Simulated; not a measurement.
Nudged elastic band run: C2H5AlO

Input file:

```yaml
crystal:
  periodic: [false, false, false]
  atoms:
    - { symbol: C, position_ang: [-0.672127, 1.327599, -1.080263] }
    - { symbol: Al, position_ang: [0.030519, -0.021199, 0.102099] }
    - { symbol: C, position_ang: [0.697002, -1.312725, 1.33174] }
    - { symbol: O, position_ang: [0.751628, -1.582648, -0.09487] }
    - { symbol: H, position_ang: [0.073132, 1.565909, -1.869202] }
    - { symbol: H, position_ang: [-0.939124, 2.263466, -0.548832] }
    - { symbol: H, position_ang: [-1.583493, 0.941308, -1.58645] }
    - { symbol: H, position_ang: [0.038221, -2.002234, 1.906551] }
    - { symbol: H, position_ang: [1.692842, -1.225777, 1.822128] }
magnetization:
  spin_polarized: true
basis:
  gaussian: { orbitals: def2-SVP }
hamiltonian:
  xc: lda
neb:
  order_check: false
  images: 7
  f_tol: 0.03
  max_iterations: 60
  final_atoms:
    - { symbol: C, position_ang: [-0.65653115, 1.25739254, -1.02512799] }
    - { symbol: Al, position_ang: [0.48721816, 0.3264907, 0.22849286] }
    - { symbol: C, position_ang: [0.88549256, -0.82882669, 1.54244614] }
    - { symbol: O, position_ang: [0.61307094, -1.71676356, 0.32735617] }
    - { symbol: H, position_ang: [-0.23697803, 1.22539151, -2.05242219] }
    - { symbol: H, position_ang: [-0.76501412, 2.32428347, -0.7356888] }
    - { symbol: H, position_ang: [-1.6685723, 0.79974097, -1.04389682] }
    - { symbol: H, position_ang: [-0.22439622, -2.18150645, 0.52927193] }
    - { symbol: H, position_ang: [1.65431015, -1.25250349, 2.2124697] }
  initial_path:
    images:
      - { positions_ang: [[-0.672127, 1.327599, -1.080263], [0.030519, -0.021199, 0.102099], [0.697002, -1.312725, 1.33174], [0.751628, -1.582648, -0.09487], [0.073132, 1.565909, -1.869202], [-0.939124, 2.263466, -0.548832], [-1.583493, 0.941308, -1.58645], [0.038221, -2.002234, 1.906551], [1.692842, -1.225777, 1.822128]] }
      - { positions_ang: [[-0.65898972, 1.31627117, -1.07848157], [0.13129894, -0.04058178, 0.01595868], [0.65620797, -1.24040569, 1.3547426], [0.74985348, -1.65093285, 0.0030557], [0.00183953, 1.57716978, -1.92064055], [-0.87934418, 2.25489193, -0.51692456], [-1.60396916, 0.94355734, -1.50365473], [0.03823704, -2.04821166, 1.75474473], [1.65346609, -1.15805925, 1.8741007]] }
      - { positions_ang: [[-0.64585244, 1.30494335, -1.07670014], [0.23207888, -0.05996457, -0.07018165], [0.61541395, -1.16808637, 1.3777452], [0.74807897, -1.7192177, 0.1009814], [-0.06945293, 1.58843057, -1.97207911], [-0.81956435, 2.24631786, -0.48501712], [-1.62444531, 0.94580667, -1.42085946], [0.03825307, -2.09418932, 1.60293846], [1.61409018, -1.0903415, 1.92607339]] }
      - { positions_ang: [[-0.63271517, 1.29361552, -1.07491871], [0.33285882, -0.07934735, -0.15632197], [0.57461992, -1.09576706, 1.4007478], [0.74630445, -1.78750254, 0.1989071], [-0.1407454, 1.59969135, -2.02351766], [-0.75978453, 2.2377438, -0.45310967], [-1.64492147, 0.94805601, -1.33806418], [0.03826911, -2.14016698, 1.4511322], [1.57471427, -1.02262374, 1.97804609]] }
      - { positions_ang: [[-0.61957789, 1.28228769, -1.07313727], [0.43363876, -0.09873013, -0.2424623], [0.5338259, -1.02344775, 1.4237504], [0.74452994, -1.85578739, 0.29683281], [-0.21203786, 1.61095214, -2.07495621], [-0.70000471, 2.22916973, -0.42120223], [-1.66539762, 0.95030535, -1.25526891], [0.03828514, -2.18614464, 1.29932593], [1.53533835, -0.95490599, 2.03001879]] }
      - { positions_ang: [[-0.6288162, 1.2760639, -1.06113495], [0.44703361, 0.00757507, -0.12472351], [0.62174256, -0.97479248, 1.45342434], [0.71166519, -1.82103143, 0.30446365], [-0.21827291, 1.51456198, -2.06932271], [-0.71625706, 2.25294817, -0.49982387], [-1.66619129, 0.91266425, -1.20242589], [-0.0273852, -2.18498509, 1.10681243], [1.5650813, -1.02930537, 2.07563152]] }
      - { positions_ang: [[-0.63805452, 1.26984012, -1.04913263], [0.46042846, 0.11388028, -0.00698472], [0.70965923, -0.92613722, 1.48309827], [0.67880044, -1.78627548, 0.31209449], [-0.22450795, 1.41817182, -2.0636892], [-0.73250941, 2.2767266, -0.57844551], [-1.66698496, 0.87502316, -1.14958287], [-0.09305554, -2.18382555, 0.91429893], [1.59482425, -1.10370474, 2.12124425]] }
      - { positions_ang: [[-0.64729283, 1.26361633, -1.03713031], [0.47382331, 0.22018549, 0.11075407], [0.79757589, -0.87748195, 1.51277221], [0.64593569, -1.75151952, 0.31972533], [-0.23074299, 1.32178167, -2.05805569], [-0.74876176, 2.30050504, -0.65706716], [-1.66777863, 0.83738206, -1.09673984], [-0.15872588, -2.182666, 0.72178543], [1.6245672, -1.17810411, 2.16685697]] }
      - { positions_ang: [[-0.65653115, 1.25739254, -1.02512799], [0.48721816, 0.3264907, 0.22849286], [0.88549256, -0.82882669, 1.54244614], [0.61307094, -1.71676356, 0.32735617], [-0.23697803, 1.22539151, -2.05242219], [-0.76501412, 2.32428347, -0.7356888], [-1.6685723, 0.79974097, -1.04389682], [-0.22439622, -2.18150645, 0.52927193], [1.65431015, -1.25250349, 2.2124697]] }
```

Run as:

```bash
$ dft run input.yaml --threads 2 --pin off --max-ram 3072MiB --backend cpu --events-out ev --progress --plain --runs-dir out
```

Output, in part (warnings, iteration lines, the closing report on the highest movable image, with atoms numbered from 0):

```
NEB end point (image 0): max|allowed force component| = 8.076e-3 eV/Å (the criterion of neb.relax_end_points is 1.000e-2)
NEB end point (image 8): max|allowed force component| = 8.083e-3 eV/Å (the criterion of neb.relax_end_points is 1.000e-2)
NEB iter   1: max|band force component| = 6.892e0 eV/Å  barrier→ = 4.1046 eV  barrier← = 1.9001 eV  Δτ_max = 0.2000 Å  (714 SCF iters)
NEB iter   2: max|band force component| = 3.743e0 eV/Å  barrier→ = 3.3980 eV  barrier← = 1.1935 eV  Δτ_max = 0.2000 Å  (279 SCF iters)
NEB iter   3: max|band force component| = 1.905e0 eV/Å  barrier→ = 3.0243 eV  barrier← = 0.8198 eV  Δτ_max = 0.2000 Å  (235 SCF iters)
NEB iter   4: max|band force component| = 1.904e0 eV/Å  barrier→ = 3.0817 eV  barrier← = 0.8772 eV  Δτ_max = 0.1046 Å  (238 SCF iters)
NEB iter   5: max|band force component| = 1.679e0 eV/Å  barrier→ = 2.9586 eV  barrier← = 0.7541 eV  Δτ_max = 0.1019 Å  (226 SCF iters)
NEB iter   6: max|band force component| = 2.108e0 eV/Å  barrier→ = 2.9217 eV  barrier← = 0.7172 eV  Δτ_max = 0.0496 Å  (229 SCF iters)
NEB iter   7: max|band force component| = 6.075e-1 eV/Å  barrier→ = 2.7721 eV  barrier← = 0.5676 eV  Δτ_max = 0.1000 Å  (219 SCF iters)
NEB iter   8: max|band force component| = 5.342e-1 eV/Å  barrier→ = 2.7220 eV  barrier← = 0.5175 eV  CI = image 4  Δτ_max = 0.1007 Å  (219 SCF iters)
NEB iter   9: max|band force component| = 4.863e-1 eV/Å  barrier→ = 2.7693 eV  barrier← = 0.5648 eV  CI = image 4  Δτ_max = 0.0498 Å  (226 SCF iters)
NEB iter  10: max|band force component| = 2.397e-1 eV/Å  barrier→ = 2.7460 eV  barrier← = 0.5415 eV  CI = image 4  Δτ_max = 0.1013 Å  (219 SCF iters)
NEB iter  11: max|band force component| = 4.499e-1 eV/Å  barrier→ = 2.7380 eV  barrier← = 0.5335 eV  CI = image 4  Δτ_max = 0.0501 Å  (217 SCF iters)
NEB iter  12: max|band force component| = 1.361e-1 eV/Å  barrier→ = 2.7379 eV  barrier← = 0.5334 eV  CI = image 4  Δτ_max = 0.0462 Å  (216 SCF iters)
NEB iter  13: max|band force component| = 1.446e-1 eV/Å  barrier→ = 2.7385 eV  barrier← = 0.5340 eV  CI = image 4  Δτ_max = 0.0147 Å  (222 SCF iters)
NEB iter  14: max|band force component| = 8.972e-2 eV/Å  barrier→ = 2.7376 eV  barrier← = 0.5331 eV  CI = image 4  Δτ_max = 0.0084 Å  (209 SCF iters)
NEB iter  15: max|band force component| = 2.728e-2 eV/Å  barrier→ = 2.7374 eV  barrier← = 0.5329 eV  CI = image 4  Δτ_max = 0.0000 Å  (428 SCF iters)
Total energy: -10727.07005130 eV, -394.2125533159 hartree
Atom 0 at    -0.640563     1.251531    -1.020924 Å, force    -0.001646    -0.002960    -0.001020 eV/Å
Atom 1 at     0.054004    -0.037124     0.228300 Å, force     0.001692     0.004620     0.011193 eV/Å
Atom 2 at     0.699048    -0.942212     1.746294 Å, force    -0.001647     0.004797    -0.011949 eV/Å
Atom 3 at     0.356593    -1.774100    -0.002735 Å, force    -0.001534    -0.002152     0.016799 eV/Å
Atom 4 at     0.031545     1.331893    -1.902733 Å, force     0.000523    -0.002142    -0.000247 eV/Å
Atom 5 at    -0.743861     2.261215    -0.572765 Å, force     0.000951     0.000839    -0.001180 eV/Å
Atom 6 at    -1.636818     0.927570    -1.391952 Å, force    -0.000567     0.002258     0.000141 eV/Å
Atom 7 at     0.157377    -2.076738     1.032336 Å, force     0.003288    -0.004760    -0.015242 eV/Å
Atom 8 at     1.811276    -0.988335     1.867080 Å, force    -0.001060    -0.000500     0.001504 eV/Å
Dipole moment:    -0.105700     0.542832    -0.313436 e Å
```

It converged. A vibrational analysis at the climbing image gives one clearly imaginary mode, 854i cm⁻¹: a first-order saddle point. The orbitals were unrestricted but ended closed-shell.

Final band (atoms are numbered from 1 in the order of the input):

```csv
image,path coordinate (Å),energy (eV),C3–H8 (Å),O4–H8 (Å)
0,0.00,0.00,1.11,2.17
1,0.36,0.10,1.10,2.06
2,0.71,1.03,1.09,1.78
3,1.07,2.18,1.16,1.47
4,1.42,2.74,1.45,1.10
5,1.82,2.59,1.83,0.98
6,2.21,2.29,2.03,0.97
7,2.60,2.22,2.03,0.98
8,2.99,2.20,2.02,0.98
```

Run time: 2 min on 2 threads of Intel(R) Xeon(R) Platinum 8488C (Sapphire Rapids), on a shared host, peak memory 0.2 GiB.
